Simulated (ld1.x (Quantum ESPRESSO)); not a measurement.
## Building the TM potential for americium (PBEsol, scalar-relativistic).

```
Element                 : americium (Am)
Generator               : ld1.x (Quantum ESPRESSO) 7.5
Type                    : norm-conserving Troullier–Martins (Kleinman–Bylander form)
Functional              : PBEsol
Relativity              : scalar-relativistic
Frozen core             : [Rn]
Valence charge          : 9
Reference configuration : 5f7 6d0 7s0 7p0 (charge +2)
Partial waves           : 7s (bound, empty): rc 2.40 bohr; 7p (bound, empty): rc 4.20 bohr; 6d (bound, empty): rc 2.25 bohr; 5f (bound): rc 1.25 bohr
Local potential         : all-electron potential smoothed inside 2.15 bohr (lloc = -1)
Core correction         : none
```

All-electron outer shells of the reference configuration (PBEsol, scalar-relativistic, ld1.x):

```csv
shell,level (eV),outermost node (bohr),outermost maximum (bohr)
6s,-64.56,0.73,1.26
6p,-36.52,0.83,1.52
5f,-16.07,0.41,0.96
7s,-14.65,1.64,3.07
6d,-13.11,1.00,2.22
7p,-9.62,2.07,4.04
```

Does the generator finish with these settings?

Yes, a potential is produced and its reference levels are reproduced.

Estimate the cutoffs (Ry, on a coarse ladder) from which the occupation-weighted sum of valence levels, in a spherical-Bessel basis at the reference potential, stays within 10 and 1 mRy of its value at 400 Ry.

140 Ry and 160 Ry.

Does the potential have ghost states?

Ghost states, extra bound levels that the all-electron valence spectrum of the same l lacks: s at -52.0 eV, p at -34.8 eV. A true bound ghost makes a file unfit for plane-wave use.

Tests: 5f7 6d0 7s2 7p0; 5f7 6d0 7s1 7p0; 5f6 6d0 7s0 7p0; 5f7 6d0 7s1 7p1; 5f7 6d0 7s0 7p1; 5f6 6d1 7s1 7p0; 5f5 6d0 7s0 7p0. Which has the largest error in its energy relative to the reference configuration, and how large is it?

5f5 6d0 7s0 7p0, with -2561 meV (all-electron minus pseudo) on +59.78 eV.

The run behind this took 7.1 s on one thread (processor not recorded).
